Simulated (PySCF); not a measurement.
# Structure from 2D NMR

Compound of formula C5H10F2OSi. Correlations simulated from computed shifts and the bond graph:

HSQC (one-bond C–H):
| δH | δC |
| --- | --- |
| 5.82 | 109.5 |
| 4.36 | 70.7 |
| 4.32 | 80.1 |
| 1.68 | 10.7 |
| 1.44 | 25.7 |
| 0.61 | 10.7 |

COSY cross peaks (H two or three bonds apart, from the bond graph; peaks can be absent where the dihedral angle is near 90°):
| δH | δH |
| --- | --- |
| 5.82 | 4.32 |
| 4.47 | 4.32 |
| 4.47 | 4.07 |
| 4.47 | 1.68 |
| 4.47 | 0.61 |
| 4.36 | 1.68 |
| 4.36 | 1.44 |
| 4.36 | 0.61 |
| 4.32 | 4.07 |
| 4.07 | 1.68 |
| 4.07 | 0.61 |
| 1.68 | 0.61 |

HMBC (two and three bonds, from the bond graph):
| δH | δC |
| --- | --- |
| 5.82 | 80.1, 70.7 |
| 4.47 | 109.5, 80.1, 70.7, 10.7 |
| 4.36 | 109.5, 25.7, 10.7 |
| 4.32 | 109.5, 10.7 |
| 4.07 | 109.5, 80.1, 70.7, 10.7 |
| 1.68 | 80.1, 70.7, 25.7 |
| 1.44 | 70.7, 10.7 |
| 0.61 | 80.1, 70.7, 25.7 |

[PySCF 2.14: shielding tensors at PBE0/pcSseg-1 (GIAO); coordinates at the PBE0-D3(BJ)/def2-SVP level; non-relativistic Hamiltonian; fast rotation and ring inversion assumed for equivalent nuclei; gas phase; single conformer]

Referencing at the same level of theory: ¹H (σ = 31.27 ppm) and ¹³C (σ = 184.41 ppm) vs TMS.

Exchangeable hydrogens are left out of these lists.

Work out the connectivity.

Results:

`C[C@@H]1C[SiH2][C@@H](F)[C@H](F)O1`.

Atoms are numbered as in `[CH3:1][C@@H:2]1[CH2:3][SiH2:4][C@@H:5]([F:6])[C@H:7]([F:8])[O:9]1`. Hydrogens are named by the atom that carries them. Ha(C3), Ha(Si4) are cis to C1 on the ring; Hb(C3), Hb(Si4) are trans to C1 on the ring.

δC 109.5 is C7, an sp3 CH bonded to F and O (δH 5.82). δC 80.1 is C5, an sp3 CH bonded to F and Si (δH 4.32). δC 70.7 is C2, an sp3 CH bonded to O (δH 4.36). δC 25.7 is C1, a methyl carbon (δH 1.44). δC 10.7 is C3, an sp3 CH2 bonded to Si (δH 0.61, 1.68). COSY links 5.82–4.32, 4.47–4.32, 4.47–4.07, 4.47–1.68, 4.47–0.61, 4.36–1.68.

This is the structure that produced the data.

Shifts are as computed. Against solution values, carbons near 30 ppm lie about +2 ppm off and those near 130 ppm about +5 ppm. Of 1211 compounds with measured shifts, 218 miss one by over three times the rms of a fit or turn the order of signals round; such compounds aren't used in these exercises.

Timing: the PBE0/pcSseg-1 NMR shielding run behind this (19 atoms in its input) needed 32 s of wall time on one thread of Intel Xeon 6975P-C, with a peak memory of 0.98 GiB. The host was shared with other jobs, which can slow a run.
